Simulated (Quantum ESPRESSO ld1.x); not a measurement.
Results of a calculation; reference values are marked as such.
The californium ion Cf81+, 17 electrons, occupied as [Ne] 3s2 3p5.

Code: ld1.x of Quantum ESPRESSO 7.5. Model: Dirac Kohn-Sham, LDA (Slater exchange, VWN5 correlation), spin-unpolarised, spherical densities, point nucleus; open shells fill j = l - 1/2 first.

Energy parts (Ry):
| part | energy |
|---|---|
| total | -48924.82 |
| kinetic | 66438.96 |
| electron-nucleus | -118971.76 |
| Hartree | 4095.14 |
| exchange-correlation | -487.16 |

Orbitals (lengths in bohr, moments of r in powers of bohr; r(max) is where P^2 peaks):
| orbital | occ. | eigenvalue (Ry) | <1/r> | <r^4> | <r> | r(max) | small-component weight |
|---|---|---|---|---|---|---|---|
| 1s1/2 | 2 | -10508.2 | 138.9 | 1.381e-07 | 0.01237 | 0.0072 | 1.48e-01 |
| 2s1/2 | 2 | -2446.11 | 35.90 | 0.00001743 | 0.05069 | 0.043 | 3.59e-02 |
| 2p1/2 | 2 | -2387.08 | 35.66 | 9.740e-06 | 0.04067 | 0.031 | 3.59e-02 |
| 2p3/2 | 4 | -1993.46 | 24.75 | 0.00002023 | 0.05148 | 0.040 | 2.97e-02 |
| 3s1/2 | 2 | -965.995 | 13.82 | 0.0005019 | 0.1261 | 0.120 | 1.39e-02 |
| 3p1/2 | 2 | -944.162 | 13.68 | 0.0004073 | 0.1172 | 0.111 | 1.38e-02 |
| 3p3/2 | 3 | -837.968 | 10.68 | 0.0006577 | 0.1337 | 0.127 | 1.21e-02 |

The highest occupied level is 3p3/2 at -11401.1 eV. Summed over all electrons, <r^2> = 0.1550 bohr^2, which gives a Langevin (diamagnetic) susceptibility term of -0.123 x 10^-6 cm^3/mol.

Run time: the calculation behind this took 0.59 s of wall time on one thread (processor not recorded).
